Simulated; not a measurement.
Consider the formal exchange of groups at a C–Ga bond: `C[CH2][Ga]([Cl])[O]C(C)C` + `CCCCCC` → `CCCCCCCC` + `CC(C)[O][GaH][Cl]`.

Calculated with an electronic-structure code (gas phase, PBE0-D4/def2-TZVP geometries, no zero-point term in ΔE). CCSD(T)/CBS adds triple-zeta CCSD(T) − MP2 to the extrapolated MP2 energy (def2 sets, frozen cores). Functionals use def2-TZVPP. For Ga outer-core shells are correlated without core-valence functions, which leaves a few kJ/mol of doubt a bond. Scalar relativity is left out up to krypton. One conformer a species, not always the lowest.

```csv
species,r2SCAN-D4 energy (Eh)
`C[CH2][Ga]([Cl])[O]C(C)C`,-2658.05546
`CCCCCC`,-237.01132
`CCCCCCCC`,-315.61843
`CC(C)[O][GaH][Cl]`,-2579.43760
```

Task: Work out ΔE.

Result: ΔE = (-315.61843) + (-2579.43760) − (-2658.05546) − (-237.01132) = 0.01075 Eh = +28.2 kJ/mol. CCSD(T)/CBS gives +31.7 kJ/mol.

Largest T1 diagnostic among the species: 0.013.

The D4 term adds +3.5 kJ/mol with B3LYP and +2.0 kJ/mol with PBE0; it sums over pairs of atoms, weighted by their polarisabilities, and B3LYP, whose exchange is more repulsive, gets the larger term. In def2-TZVPP, CCSD(T) changes the Hartree–Fock value by +12.2 kJ/mol (the triples alone add +1.4 kJ/mol) and MP2 changes it by +15.6 kJ/mol.

B3LYP here is the variant with VWN-RPA as its local correlation; programs differ in this.

Wall times of runs on species here (14 to 26 atoms): PBE0-D4/def2-TZVPP single point (4 runs), 2.9 to 8.5 s each; PBE0-D4/def2-TZVP relaxation (4 runs), 12 to 45 s each. They ran on one NVIDIA H100 GPU, with 2 to 6 threads of AMD EPYC 7R13 (where recorded). Some hosts and some GPUs were shared with other jobs. The program was a development build.
